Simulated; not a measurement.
Species: Cm+. Configuration: [Rn] 5f7 7s2 (the NIST ground configuration).

Calculated with a radial shooting solver on a logarithmic mesh with Libxc functionals: Dirac Kohn-Sham, XLYP, spin-unpolarised, spherical densities, point nucleus; open shells are shared between the two j in proportion to 2j + 1.

Energy parts (hartree):
| part | energy |
|---|---|
| total | -31369.0439 |
| kinetic | 39510.5919 |
| electron-nucleus | -81940.4399 |
| Hartree | 11581.9906 |
| exchange-correlation | -521.1865 |

Orbitals (lengths in bohr, moments of r in powers of bohr; <r^-3> diverges for s and p1/2; r(90%) holds 90 % of the orbital's charge):
orbital  occ.  eigenvalue (hartree)  r(90%)  <r^-3>      <r>   <1/r>  small-component weight
1s1/2       2             -4728.452  0.0238       -  0.01278   133.4                1.41e-01
2s1/2       2             -897.9087  0.0839       -  0.05281   34.02                3.36e-02
2p1/2       2             -866.6459  0.0724       -  0.04253   33.86                3.37e-02
2p3/2       4             -692.2273  0.0868   41300  0.05333   23.95                2.79e-02
3s1/2       2             -230.0230   0.204       -   0.1378   12.30                1.16e-02
3p1/2       2             -215.8810   0.196       -   0.1292   12.18                1.15e-02
3p3/2       4             -175.2370   0.223   10440   0.1486   9.547                9.85e-03
3d3/2       4             -153.3637   0.199    1866   0.1278   9.451                9.74e-03
3d5/2       6             -145.3335   0.206    1399   0.1334   8.946                9.33e-03
4s1/2       2             -60.35100   0.427       -   0.2984   5.272                4.28e-03
4p1/2       2             -53.91356   0.429       -   0.2961   5.153                4.17e-03
4p3/2       4             -43.08928   0.482    2820   0.3337   4.251                3.52e-03
4d3/2       4             -33.00310   0.486   477.5   0.3287   4.075                3.30e-03
4d5/2       6             -31.04495   0.502   347.8   0.3397   3.897                3.15e-03
4f5/2       6             -17.76381   0.501   88.19   0.3250   3.647                2.81e-03
4f7/2       8             -17.23513   0.509   82.06   0.3304   3.580                2.75e-03
5s1/2       2             -13.96374   0.865       -   0.6134   2.370                1.44e-03
5p1/2       2             -11.38711   0.903       -   0.6350   2.255                1.33e-03
5p3/2       4              -8.68854    1.02   699.8   0.7148   1.915                1.10e-03
5d3/2       4              -4.94097    1.15   100.1   0.7896   1.696                8.94e-04
5d5/2       6              -4.53855    1.19   71.68   0.8172   1.626                8.42e-04
6s1/2       2              -2.32748    1.91       -    1.345  0.9984                3.53e-04
6p1/2       2              -1.56491    2.16       -    1.497  0.8858                2.83e-04
6p3/2       4              -1.12428    2.53   107.7    1.746  0.7397                2.08e-04
5f5/2       3              -0.54830    1.93   9.087    1.206   1.109                4.22e-04
5f7/2       4              -0.49673    2.00   8.190    1.243   1.077                4.02e-04
7s1/2       2              -0.38426    5.03       -    3.484  0.3612                5.12e-05

The highest occupied level is 7s1/2 at -10.456 eV. For comparison, the ionisation energy in NIST's Atomic Spectra Database is 12.4 eV (semi-empirical). In exact Kohn-Sham theory the highest level is minus the ionisation energy, but local and semilocal functionals leave it too shallow, through self-interaction and a potential that decays too fast; potentials with the right tail come closer. The density falls to 0.001 e/bohr^3 at r = 4.81 bohr. Summed over all electrons, <r^2> = 78.78 bohr^2, which gives a Langevin (diamagnetic) susceptibility term of -62.4 x 10^-6 cm^3/mol.

Beside tabulated values, note that spin-unpolarised runs miss the spin-polarisation part of the exchange energy of open shells.

Time and hardware: the calculation behind this took 0.23 s (wall time) on one thread (processor not recorded).
